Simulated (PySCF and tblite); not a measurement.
The numbers below are computed, except where a source is named.
CH₅Cl₂PSi, numbered as in [PH2:1][SiH2:2][CH:3]([Cl:4])[Cl:5].

Geometries GFN2-xTB; weights from B3LYP-D3(BJ)/pcSseg-1 (IEF-PCM, dimethylsulfoxide) energies and GFN2-xTB thermal corrections, with symmetry numbers and mirror pairs. Conformers within 2 kcal/mol (GFN2-xTB free energy) were kept, 10 at most. GIAO shieldings: B3LYP/pcSseg-1 (IEF-PCM, dimethylsulfoxide). Shifts are against TMS (¹H), TMS (¹³C), TMS (²⁹Si) at the same level. Run with PySCF (density fitting) and tblite.

(1) List the conformer-averaged shifts at 298.15 K.

(2) How do the conformers differ?

(3) Which signal moves most, for its nucleus, between 180 and 500 K through the change of populations alone?

Unscaled ²⁹Si shifts at such levels can be off by tens of ppm; differences between conformers or isomers are more reliable. Shifts are unscaled: against experiment ¹³C can be off by 15 ppm or more and ¹H by 0.8 ppm.

Answers

(1) ¹H: 6.01 (H3, 1H), 4.35 (H2, 2H), 1.62 (H1, 2H) ppm. ¹³C: 79.2 (C3) ppm. ²⁹Si: -25.7 (Si2) ppm.

(2) Torsions listed: H1–P1–Si2–C3, P1–Si2–C3–Cl4. Of a mirror pair one member is shown.
| conformer | shape | weight % |
| --- | --- | --- |
| 1 | 48°, -62° | 63.6 |
| 2 | 46°, 60° | 23.8 |
| 3 | -82°, 180° | 12.0 |
| 4 | 153°, 39° | 0.4 |
| 5 | 155°, 155° | 0.2 |

```tsv
signal	1	2	3	4	5	average
H1	1.59	1.75	1.50	1.41	1.29	1.62
H2	4.31	4.38	4.53	4.61	4.63	4.35
H3	5.90	6.34	5.95	6.29	6.06	6.01
C3	79.6	79.0	77.7	77.6	77.4	79.2
Si2	-25.3	-26.7	-25.7	-23.0	-19.0	-25.7
```

(3) H2: 4.34 ppm at 180 K, 4.34 ppm at 220 K, 4.35 ppm at 298.15 K, 4.36 ppm at 350 K, 4.38 ppm at 500 K.


Conformer gaps in pcSseg-1 on xTB geometries can be 2 kcal/mol off for S=O, P=O and other polar bonds.

The calculation behind this (10 atoms in its input) took 44 s (wall time) on one thread of Intel Xeon 6975P-C. The host was shared with other jobs.
